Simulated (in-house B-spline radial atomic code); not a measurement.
# Response and correlation of the lawrencium ion Lr⁺

Closed shell [Rn] 5f14 7s2. Computed with a B-spline radial code for spherical atoms: Dirac-Hartree-Fock, relativistic RPA (time-dependent Dirac-Hartree-Fock) for the response and second-order many-body perturbation theory for correlation, no-pair Dirac-Coulomb Hamiltonian, finite nucleus.

Command:
```bash
python run_mb.py task.json out
```
Settings (nuclear radius in fm, box in bohr, cutoff in hartree):
```
basis_form          2
Z                   103
core_configuration  [Rn] 5f14 7s2
rms_radius          5.94651
mass_number         266
speed_of_light      137.036
box_radius          25.846
lmax                7
intervals           64
virtual_cutoff      265225.0
```

Time taken, with all properties: 43 s on 1 thread of Arm Neoverse N1 (shared host).

```tsv
multipole (bohr³, bohr⁵, bohr⁷)	uncoupled	coupled RPA
dipole	50.472	59.602
quadrupole	450.17	794.43
octupole	6448.5	?
```

(1) What is the coupled octupole polarisability?

(2) Which subshells carry the dipole polarisability?

(3) What does the dipole shielding factor come to?

Dipole polarisability at imaginary frequency:

| u (Eh) | α(iu) (bohr³) |
| --- | --- |
| 0 | 59.6 |
| 0.0566 | 54.97 |
| 0.141 | 40.89 |
| 0.283 | 23.44 |
| 0.424 | 15.19 |
| 0.566 | 11.01 |
| 0.849 | 7.072 |
| 1.13 | 5.213 |
| 1.41 | 4.111 |
| 1.98 | 2.823 |
| 2.83 | 1.854 |
| 4.24 | 1.104 |
| 5.66 | 0.7365 |
| 8.49 | 0.3963 |
| 14.1 | 0.1691 |
| 28.3 | 0.04806 |

(4) What dispersion coefficients follow for two such ions (the dispersion part alone)?

Lowest J = 1 odd-parity excitations:

```json
{"energy (eV)": "2.6223", "oscillator strength": "0.0459", "leading channel": "7s1/2 → p1/2", "weight": "0.872"}
{"energy (eV)": "5.6016", "oscillator strength": "2", "leading channel": "7s1/2 → p3/2", "weight": "0.855"}
{"energy (eV)": "8.6999", "oscillator strength": "0.00364", "leading channel": "7s1/2 → p1/2", "weight": "0.957"}
{"energy (eV)": "9.2379", "oscillator strength": "0.0756", "leading channel": "7s1/2 → p3/2", "weight": "0.951"}
{"energy (eV)": "10.598", "oscillator strength": "0.00307", "leading channel": "7s1/2 → p1/2", "weight": "0.972"}
{"energy (eV)": "10.858", "oscillator strength": "0.0139", "leading channel": "7s1/2 → p3/2", "weight": "0.966"}
{"energy (eV)": "11.945", "oscillator strength": "0.00483", "leading channel": "7s1/2 → p1/2", "weight": "0.98"}
{"energy (eV)": "12.178", "oscillator strength": "0.00776", "leading channel": "7s1/2 → p3/2", "weight": "0.66"}
```

For an outer ns² shell RPA puts the lowest triplet far too low, and second order misses the ns²-np² near-degeneracy.

Second-order correlation energy by the highest angular momentum of the excited pair (hartree): s -0.04955, p -0.3716, d -1.113, f -1.917, g -2.653, h -0.8648, i -0.4023, k -0.1985.

(5) What is the second-order correlation energy at the partial-wave limit?

Answers

(1) 9007.6 atomic units, +40 % against the uncoupled value.

(2) 7s1/2 101.1 %, 5f7/2 -0.5 %, 5f5/2 -0.3 %.

(3) The dipole shielding factor is 0.978, against the exact N/Z = 102/103 = 0.990 of the non-relativistic theorem.

(4) C6 = (3/π)∫α(iu)²du = 628.1 hartree·bohr⁶ and C8 = 37800 hartree·bohr⁸.

(5) The listed waves sum to -7.5693 hartree; extrapolating the increments as (l + 1/2)⁻⁴ gives -7.9751 hartree, -2.13 eV per electron.
